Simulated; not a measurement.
Species: the mendelevium ion Md3+. Configuration: [Rn] 5f12 (the NIST ground configuration).

All-electron calculation, Dirac Kohn-Sham, SOGGA, spin-unpolarised, spherical densities, point nucleus; open shells fill j = l - 1/2 first. Program: a radial shooting solver on a logarithmic mesh with Libxc functionals.

Energy parts (hartree):
| part | energy |
|---|---|
| total | -35847.1859 |
| kinetic | 46866.1807 |
| electron-nucleus | -95226.0650 |
| Hartree | 13075.2792 |
| exchange-correlation | -562.5808 |

Orbitals (lengths in bohr, moments of r in powers of bohr):
orbital  occ.  eigenvalue (hartree)      <r>      <r^2>
1s1/2       2             -5373.741  0.01177  0.0001978
2s1/2       2             -1041.911  0.04854   0.002869
2p1/2       2             -1006.968  0.03876   0.001933
2p3/2       4             -780.3355  0.05031   0.003089
3s1/2       2             -271.2740   0.1271    0.01868
3p1/2       2             -255.5265   0.1188    0.01662
3p3/2       4             -202.0309   0.1395    0.02265
3d3/2       4             -178.3140   0.1196    0.01679
3d5/2       6             -168.1391   0.1255    0.01836
4s1/2       2             -73.45221   0.2742    0.08506
4p1/2       2             -66.19640   0.2712    0.08393
4p3/2       4             -51.60467   0.3104     0.1095
4d3/2       4             -40.45838   0.3038     0.1063
4d5/2       6             -37.88936   0.3149     0.1140
4f5/2       6             -23.19578   0.2971     0.1025
4f7/2       8             -22.47783   0.3024     0.1061
5s1/2       2             -17.77862   0.5557     0.3456
5p1/2       2             -14.77819   0.5722     0.3680
5p3/2       4             -10.95756   0.6543     0.4809
5d3/2       4              -6.64432   0.7132     0.5778
5d5/2       6              -6.08188   0.7410     0.6238
5f5/2       6              -1.34200    1.021      1.260
5f7/2       6              -1.25871    1.053      1.344
6s1/2       2              -3.35652    1.217      1.654
6p1/2       2              -2.45008    1.345      2.033
6p3/2       4              -1.83583    1.598      2.867

The highest occupied level is 5f7/2 at -34.251 eV. Summed over all electrons, <r^2> = 47.58 bohr^2, which gives a Langevin (diamagnetic) susceptibility term of -37.7 x 10^-6 cm^3/mol.

The calculation behind this needed 0.24 s of wall time on one thread (processor not recorded).
